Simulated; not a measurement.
Reactions of C6H15B, SMILES `CCB(CC)CC`.

Calculated with an electronic-structure code (gas phase, PBE0-D4/def2-TZVP geometries, no zero-point term in ΔE). CCSD(T)/CBS adds triple-zeta CCSD(T) − MP2 to the extrapolated MP2 energy (def2 sets, frozen cores). This one scheme is used for every species. Functionals use def2-TZVPP. For Se outer-core shells are correlated without core-valence functions, which leaves a few kJ/mol of doubt a bond. Scalar relativity is left out up to krypton. One conformer a species, not always the lowest.

```tsv
reaction	CCSD/CBS(def2) (eV)	ωB97X-V (eV)	PBE0-D4 (eV)
`CCB(CC)CC` + `CC` → `CCBCC` + `CCCC`	0.36	0.36	0.39
`CCB(CC)CC` + `B[SeH]` → `B[Se]CC` + `CCBCC`	0.34	0.35	0.35
`CCB(CC)CC` + `C=CC(=O)O` → `C=CC(=O)OCC` + `CCBCC`	0.68	0.62	0.69
`CCB(CC)CC` + `OC(F)(F)F` → `CCOC(F)(F)F` + `CCBCC`	0.67	0.61	0.70
`CCB(CC)CC` + H–F → `CCB(F)CC` + `CC`	-1.64	-1.72	-1.64
`CCB(CC)CC` + `N[SiH3]` → `CCN[SiH3]` + `CCBCC`	0.70	0.66	0.69
`CCB(CC)CC` + `C=CCC` → `CCBCC` + `C=CC(C)CC`	0.31	0.31	0.34
```

Give the CCSD(T)/CBS values in the same order. (An estimate is asked.)

Computed: 0.38, 0.34, 0.69, 0.69, -1.60, 0.72, 0.32 eV.

Largest T1 diagnostic: 0.015, for `C=CC(=O)O`.

Wall-clock times of runs on species here: PBE0-D4/def2-TZVP vibrational analysis (12 runs), 1.2 s to 6.5 min each. They ran on 2 to 4 threads of various AMD EPYC, Arm Neoverse and Intel Xeon processors (where recorded), plus one NVIDIA H100 GPU for one of the runs. Some shared hosts and GPUs; development build.
